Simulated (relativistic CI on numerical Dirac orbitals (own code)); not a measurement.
## Electric-dipole lines of Ac LXX

Computed by Dirac-Coulomb-Breit CI, orbitals from a KLI potential per configuration, QED by a radiative potential, unscaled Slater integrals (own radial code, finite nucleus).

Configurations in the expansion (outside the closed core [Ne]): 3s²3p⁶3d², 3s²3p⁵3d³, 3s3p⁶3d³, 3s²3p⁶3d4s, 3s²3p⁶3d4p, 3s²3p⁶3d4d, 3s²3p⁵3d²4s, 3s²3p⁶3d4f, 3s²3p⁵3d²4p, 3s²3p⁵3d²4d, 3s²3p⁶4s², 3p⁶3d⁴, 3p⁵3d⁵, 3p⁵3d⁴4s. Double excitations out of closed p, d and f shells are left out; levels of such configurations are missing from the list, as are those of other unlisted configurations, and high levels can miss mixing partners. These lack a partner that the ground configuration has and come out too high: 3s²3p⁵3d²4p, 3s²3p⁵3d²4d.

```
λ vac (nm)                Lower                   Upper   A (s⁻¹)  E lower (eV)  E upper (eV)
   0.34879    3s²3p⁶3d² ³F2 [1]  3s²3p⁵3d²4s ³G°3 [195]  7.63e+13          0.00       3554.71
   0.34906    3s²3p⁶3d² ³F2 [1]  3s²3p⁵3d²4s ³F°2 [192]  6.45e+13          0.00       3551.99
   0.34936    3s²3p⁶3d² ³F2 [1]  3s²3p⁵3d²4s ³D°1 [190]  6.20e+13          0.00       3548.86
   0.98296    3s²3p⁶3d² ³F2 [1]     3s²3p⁵3d³ ³D°1 [83]  2.23e+13          0.00       1261.34
   0.98711    3s²3p⁶3d² ³F3 [3]     3s²3p⁵3d³ ¹G°4 [92]  4.84e+12        175.02       1431.05
   0.99177    3s²3p⁶3d² ³F3 [3]     3s²3p⁵3d³ ³F°3 [91]  8.76e+12        175.02       1425.15
   0.99295    3s²3p⁶3d² ³P2 [4]     3s²3p⁵3d³ ³S°1 [93]  1.92e+13        188.48       1437.13
   0.99349    3s²3p⁶3d² ¹G4 [5]     3s²3p⁵3d³ ¹F°3 [95]  1.73e+13        192.73       1440.70
   0.99793    3s²3p⁶3d² ³P1 [6]     3s²3p⁵3d³ ³D°2 [94]  1.32e+13        195.57       1437.98
   0.99804    3s²3p⁶3d² ³F3 [3]     3s²3p⁵3d³ ³D°2 [90]  1.69e+13        175.02       1417.30
    1.0000   3s²3p⁶3d² ¹D2 [12]    3s²3p⁵3d³ ¹D°2 [114]  1.39e+13        371.94       1611.75
    1.0012    3s²3p⁶3d² ¹G4 [5]     3s²3p⁵3d³ ¹G°4 [92]  1.98e+13        192.73       1431.05
    1.0022   3s²3p⁶3d² ¹D2 [12]    3s²3p⁵3d³ ³D°3 [113]  9.43e+12        371.94       1609.04
    1.0025    3s²3p⁶3d² ³F4 [9]    3s²3p⁵3d³ ³D°3 [111]  1.13e+13        360.20       1597.00
    1.0026    3s²3p⁶3d² ³P2 [4]     3s²3p⁵3d³ ³F°3 [91]  9.56e+12        188.48       1425.15
    1.0065    3s²3p⁶3d² ³F4 [9]    3s²3p⁵3d³ ³F°4 [110]  1.48e+13        360.20       1592.06
    1.0067    3s²3p⁶3d² ³F4 [9]    3s²3p⁵3d³ ³G°5 [109]  1.42e+13        360.20       1591.73
    1.0084    3s²3p⁶3d² ³P0 [2]     3s²3p⁵3d³ ³D°1 [83]  8.33e+12         31.81       1261.34
    1.0092   3s²3p⁶3d² ¹D2 [12]    3s²3p⁵3d³ ³D°1 [112]  1.66e+13        371.94       1600.53
    1.0212    3s²3p⁶3d² ³F2 [1]     3s²3p⁵3d³ ³F°2 [82]  1.24e+13          0.00       1214.16
    1.0328    3s²3p⁶3d² ³F3 [3]     3s²3p⁵3d³ ³H°4 [88]  3.30e+12        175.02       1375.48
    1.0474    3s²3p⁶3d² ¹G4 [5]     3s²3p⁵3d³ ³I°5 [89]  3.54e+12        192.73       1376.49
    1.0725  3s²3p⁵3d³ ³I°7 [40]      3s3p⁶3d³ ³H6 [139]  1.40e+13        708.38       1864.44
    1.0728  3s²3p⁵3d³ ³H°6 [19]      3s3p⁶3d³ ³G5 [120]  1.43e+13        529.24       1684.95
    1.0779  3s²3p⁵3d³ ³G°5 [20]      3s3p⁶3d³ ³G4 [119]  1.13e+13        529.80       1680.06
    1.0781  3s²3p⁵3d³ ³F°4 [29]      3s3p⁶3d³ ³D3 [126]  1.32e+13        567.59       1717.62
    1.0784  3s²3p⁵3d³ ³F°3 [11]       3s3p⁶3d³ ³D2 [97]  1.65e+13        362.80       1512.50
    1.0788  3s²3p⁵3d³ ⁵G°6 [39]      3s3p⁶3d³ ⁵F5 [135]  1.33e+13        700.05       1849.37
    1.0799  3s²3p⁵3d³ ⁵G°5 [37]      3s3p⁶3d³ ⁵F4 [134]  1.34e+13        695.54       1843.61
    1.0805  3s²3p⁵3d³ ⁵G°4 [15]      3s3p⁶3d³ ⁵F3 [116]  1.27e+13        519.78       1667.27
    2.0759    3s²3p⁶3d² ³F3 [3]     3s²3p⁵3d³ ³F°3 [62]  1.81e+12        175.02        772.29
    2.0856    3s²3p⁶3d² ¹G4 [5]     3s²3p⁵3d³ ¹F°3 [69]  2.89e+12        192.73        787.20
    2.0870    3s²3p⁶3d² ³F4 [9]     3s²3p⁵3d³ ³D°3 [79]  3.00e+12        360.20        954.28
    2.0941    3s²3p⁶3d² ³P2 [4]     3s²3p⁵3d³ ³D°2 [66]  2.20e+12        188.48        780.55
    2.0986    3s²3p⁶3d² ³F3 [3]     3s²3p⁵3d³ ³D°2 [60]  2.14e+12        175.02        765.82
    2.1044    3s²3p⁶3d² ³P0 [2]     3s²3p⁵3d³ ³D°1 [35]  2.68e+12         31.81        620.98
    2.1087    3s²3p⁶3d² ³F2 [1]     3s²3p⁵3d³ ³D°3 [34]  9.83e+11          0.00        587.97
    2.1136    3s²3p⁶3d² ³F2 [1]     3s²3p⁵3d³ ³F°2 [33]  2.48e+12          0.00        586.60
    2.1195    3s²3p⁶3d² ³P2 [4]     3s²3p⁵3d³ ³S°1 [63]  2.31e+12        188.48        773.45
    2.1225    3s²3p⁶3d² ¹G4 [5]     3s²3p⁵3d³ ¹G°4 [65]  2.83e+12        192.73        776.88
    2.1237    3s²3p⁶3d² ³P2 [4]     3s²3p⁵3d³ ³F°3 [62]  1.01e+12        188.48        772.29
    2.1248    3s²3p⁶3d² ³F2 [1]     3s²3p⁵3d³ ³G°3 [32]  1.89e+12          0.00        583.52
    2.1258    3s²3p⁶3d² ³F2 [1]     3s²3p⁵3d³ ³D°1 [31]  2.32e+12          0.00        583.24
    2.1482    3s²3p⁶3d² ³F4 [9]     3s²3p⁵3d³ ³F°4 [77]  2.53e+12        360.20        937.36
    2.1994    3s²3p⁶3d² ¹G4 [5]     3s²3p⁵3d³ ¹H°5 [58]  1.01e+12        192.73        756.45
```

Terms are leading LS components. Brackets give the number of a level in order of energy, since labels repeat. The list gives strong lines, with weight on those to low levels, without lines whose two gauges differ by over a factor of 2.5, among the lowest 200 of 1552 levels, so that lines to higher ones, which can be the strongest, are missing. Levels whose partners in the same complex of configurations lie outside the list can be far off, and so can their lines. Rates are taken at the computed energies, electric ones in the length gauge.

At this charge energies of transitions that change n are usually good to better than 1 %, and those within a shell (Δn = 0) to a few per cent.

LS names give the leading component of a level, which can be under half, so a name can repeat, a term be missing and a line seem to break the LS rules.

Time and hardware: the calculation behind this needed 1.1 s on one thread of Arm Neoverse V1. The host was shared, so the time is rough.
